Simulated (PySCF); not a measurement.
**How methods differ on the ionisation energy of Lr⁵⁷⁺**

Lr⁵⁷⁺ [Kr] 4d10 → Lr⁵⁸⁺ [Kr] 4d9 [4d3/2^4 4d5/2^5, M_J = 5/2], as a difference of total energies. Calculation: PySCF 2.14, in an uncontracted even-tempered set (16 s from 9.6 bohr⁻², ratio 2.8; 14 p from 12 bohr⁻², ratio 2.8; 9 d from 12 bohr⁻², ratio 2.8; 3 f from 54 bohr⁻², ratio 3); the two-component X2C-1e Hamiltonian. Correlated levels: [Ar] 3d10 frozen; the 88 highest virtual spinors dropped. "Screened" scales the spin-orbit matrix elements by Boettger's factors to mimic the two-electron term; Breit and QED terms are absent.

| method | ionisation energy (eV) |
| --- | --- |
| GHF (spin-free) | 3781.6 |
| GMP2 (spin-free) | 3782.0 |
| GHF (screened spin-orbit) | 3739.0 |
| GMP2 (screened spin-orbit) | 3739.4 |

Breit and QED terms and the two-electron picture change are absent.

The spin-free rows lack the spin-orbit shift.

For comparison: 3741 ± 6 eV (theoretical estimate listed by NIST; NIST Atomic Spectra Database, ionization energies).
